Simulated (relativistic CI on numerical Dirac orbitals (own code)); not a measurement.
**Mt XXXI: computed level list**

Method of calculation: Dirac-Coulomb-Breit CI, orbitals from a KLI potential per configuration, a model potential for QED, unscaled Slater integrals (own radial code, finite nucleus).

Configurations in the expansion (outside the closed core [Kr] 4d10 4f14): 5s2 5p6 5d10 5f, 5s2 5p6 5d10 6s, 5s2 5p6 5d10 6p, 5s2 5p6 5d10 5g, 5s2 5p6 5d9 5f2, 5s2 5p6 5d10 6d, 5s2 5p6 5d9 5f 6s, 5s2 5p6 5d9 5f 5g, 5s2 5p5 5d10 5f2, 5s2 5p6 5d10 7s, 5s2 5p6 5d10 6f, 5s2 5p6 5d9 5f 6p, 5s2 5p6 5d10 7p, 5s2 5p5 5d10 5f 5g, 5s2 5p6 5d10 6g, 5s 5p6 5d10 5f2, 5s2 5p6 5d10 7d, 5s2 5p5 5d10 5f 6s, 5s2 5p6 5d10 8s, 5s2 5p6 5d10 8p. Double excitations out of closed p, d and f shells are left out; levels of such configurations are missing from the list, as are those of other unlisted configurations, and high levels can miss mixing partners.

The lowest level is 5s2 5p6 5d10 5f 2F°_5/2, with 100 % of that term; Hund's rules for 5s2 5p6 5d10 5f give 2F° with J = 5/2, in agreement.

```tsv
No.	Configuration	Term	J	E (cm⁻¹)	%	Landé g
1	5s2 5p6 5d10 5f	2F°	5/2	0	100	0.854
2	5s2 5p6 5d10 5f	2F°	7/2	58889	100	1.140
3	5s2 5p6 5d10 6s	2S	1/2	131744	99	1.999
4	5s2 5p6 5d10 6p	2P°	1/2	521672	99	0.663
5	5s2 5p6 5d10 6p	2P°	3/2	1115082	99	1.332
6	5d9 5f2(3H)	4F	5/2	1482535	42	0.935
7	5d9 5f2(3H)	4F	3/2	1482730	88	0.461
8	5d9 5f2(3H)	4G	7/2	1497590	36	1.004
9	5d9 5f2(3H)	2K	13/2	1511711	44	0.976
10	5d9 5f2(3H)	4H	9/2	1516589	32	1.001
11	5d9 5f2(3H)	4G	5/2	1517851	25	1.015
12	5d9 5f2(3H)	4I	11/2	1527416	32	0.977
13	5d9 5f2(3F)	4D	3/2	1532686	41	1.101
14	5d9 5f2(3F)	4F	7/2	1533445	37	1.171
15	5d9 5f2(3H)	4G	7/2	1537090	40	1.030
16	5d9 5f2(3F)	4P	1/2	1544292	58	1.743
17	5d9 5f2(3F)	4F	9/2	1546977	46	1.210
18	5d9 5f2(3F)	4H	9/2	1552441	27	1.013
19	5d9 5f2(3H)	4F	5/2	1555682	39	0.962
20	5d9 5f2(3H)	4K	15/2	1555839	72	1.088
21	5d9 5f2(3P)	4D	7/2	1557493	38	1.127
22	5d9 5f2(3F)	4H	11/2	1562811	47	1.169
23	5d9 5f2(3F)	4H	13/2	1569404	45	1.140
24	5s2 5p6 5d10 5g	2G	7/2	1570577	34	0.924
25	5d9 5f2(1I)	2L	17/2	1573925	54	1.110
26	5d9 5f2(3F)	2F	5/2	1574488	31	1.086
27	5d9 5f2(3F)	2H	9/2	1576032	47	0.995
28	5d9 5f2(3H)	4G	9/2	1583802	48	1.106
29	5d9 5f2(1G)	2D	3/2	1584546	64	0.946
30	5d9 5f2(3H)	4I	13/2	1584770	43	1.060
```

Energies count from the lowest computed level; ° marks odd parity. Percentages are summed over parent terms; the parents shown are those of the largest component, closed shells are left out there.

The mean weight of the leading LS term, summed over parents, in these 30 levels is 54 %, and that of the leading jj configuration (from the same eigenvectors) 91 %, so jj coupling describes them better and the LS labels are nominal.

At this charge transitions that keep the count of f electrons are usually good to a few per cent. Terms inside the open d or f shell come out 10 to 20 % too wide with unscaled integrals. Levels that differ in their count of f electrons can be misplaced by several ten thousand cm⁻¹, since the correlation energy of f electrons is missing or only estimated; rates across such gaps can be off by orders of magnitude.

LS names give the leading component of a level, which can be under half, so a name can repeat, a term be missing and a line seem to break the LS rules.

Time and hardware: the run behind this took 1.6 s of wall time on one thread of AMD EPYC 9R45 (Zen 5). The host was shared with other jobs, which can slow a run.
